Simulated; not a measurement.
Species: the plutonium ion Pu10+. Configuration: [Hg] 5f2 6p2. All-electron calculation, scalar-relativistic Kohn-Sham, PBEsol, spin-polarised, spherical densities, finite nucleus; open shells are filled with parallel spins first (spin-orbit coupling, left out, can overturn this in heavy ions); Fermi nuclear charge, rms radius 5.8948 fm. Program: a radial shooting solver on a logarithmic mesh with Libxc functionals.

Normalised radial functions P(r) = r R(r), r in bohr:

r            6s up
0.0008225   0.0720
0.001097    0.0860
0.001463    0.1015
0.001952    0.1178
0.002582    0.1332
0.003444    0.1463
0.004593    0.1531
0.006127    0.1485
0.008171    0.1261
0.0109      0.0795
0.01454     0.0055
0.01939    -0.0895
0.02586    -0.1823
0.03449    -0.2286
0.046      -0.1742
0.06086    -0.0036
0.08118     0.2231
0.1083      0.3184
0.1444      0.1128
0.1926     -0.2862
0.2569     -0.4306
0.3426     -0.0131
0.457       0.5592
0.6095      0.4959
0.8129     -0.3056
1.076      -1.0081
1.435      -0.9975
1.913      -0.4964
2.552      -0.1223
3.404      -0.0130
4.54       -0.0005

6s up: eigenvalue -184.21 eV, 5 radial nodes at r = 0.0148, 0.0611, 0.157, 0.345, 0.739 bohr, <r> = 1.28 bohr, 90 % of the charge inside 1.78 bohr.

Time and hardware: the calculation behind this took 0.29 s on one thread (processor not recorded).
